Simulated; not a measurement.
Consider the substitution at a C–C bond: `BCC(C)=O` + `BN` → `BNC(C)=O` + `BC`.

Program: an electronic-structure code. Geometries: PBE0-D4/def2-TZVP. ΔE: electronic, gas phase. CCSD(T)/CBS is the MP2 limit (def2-TZVPP, def2-QZVPP) plus CCSD(T) − MP2 in def2-TZVPP, frozen cores. This one scheme is used for every species. Functionals use def2-TZVPP. Each species was taken in one conformer, which may not be the lowest.

```csv
level,ΔE (kJ/mol)
r2SCAN-D4,-18.9
PBE0-D4,-17.0
ωB97X-V,-17.4
r2SCAN,-19.2
```

Question: What does CCSD(T)/CBS give? (Estimate.)

Answer: the program gave: -12.6 kJ/mol. The listed levels differ from it by -6.3, -4.4, -4.8, -6.6 kJ/mol.

Largest T1 diagnostic among the species: 0.015.

In def2-TZVPP, CCSD(T) changes the Hartree–Fock value by +10.0 kJ/mol (the triples alone add +0.4 kJ/mol) and MP2 changes it by +9.7 kJ/mol.

CCSD(T)/CBS has its own doubt, a few kJ/mol and more with outer-core shells, so smaller differences from it don't rank the levels.

Wall times of runs on species here (6 to 12 atoms): PBE0-D4/def2-TZVPP single point (4 runs), 0.65 to 2.6 s each; CCSD(T)/def2-TZVPP single point (4 runs), 2.1 s to 2.6 min each. They ran on 2 to 4 threads of Arm Neoverse V2 (where recorded). Some hosts were shared, and the program was a development build.
